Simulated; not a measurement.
`O[SiH2]SBF` + `OCS` → `O[SiH2]OCS` + `FBS`  (ligand exchange at the Si–S bond)

Gas-phase electronic energies from the program, PBE0-D4/def2-TZVP geometries. CCSD(T)/CBS adds triple-zeta CCSD(T) − MP2 to the extrapolated MP2 energy (def2 sets, frozen cores). This one scheme is used for every species. DFT in def2-TZVPP. One conformer a species, not always the lowest.

| level | ΔE (kJ/mol) |
| --- | --- |
| PBE-D4 | -51.8 |
| r2SCAN-D4 | -60.3 |

**Question.** What does CCSD(T)/CBS give? (An estimate is asked.)

**Answer.** The calculation gave: -59.4 kJ/mol. The listed levels differ from it by 7.6, -0.9 kJ/mol.

Largest T1 diagnostic among the species: 0.014.

In def2-TZVPP, CCSD(T) changes the Hartree–Fock value by +4.0 kJ/mol (the triples alone add +0.7 kJ/mol) and MP2 changes it by +6.4 kJ/mol. The D4 term adds −3.1 kJ/mol with B3LYP and −1.8 kJ/mol with PBE0; it sums over pairs of atoms, weighted by their polarisabilities, and B3LYP, whose exchange is more repulsive, gets the larger term.

B3LYP here is the variant with VWN-RPA as its local correlation; programs differ in this.

CCSD(T)/CBS has its own doubt, a few kJ/mol and more with outer-core shells, so smaller differences from it don't rank the levels.

Wall-clock times of runs on species here (5 to 11 atoms): PBE-D4/def2-TZVPP single point (4 runs), 0.7 to 2.7 s each on 2 to 4 threads; PBE0-D4/def2-TZVP vibrational analysis (2 runs), 15 to 35 s each on 2 threads. They ran on various Arm Neoverse and Intel Xeon processors (where recorded). Some hosts were shared, so the times are rough. The program was a development build.
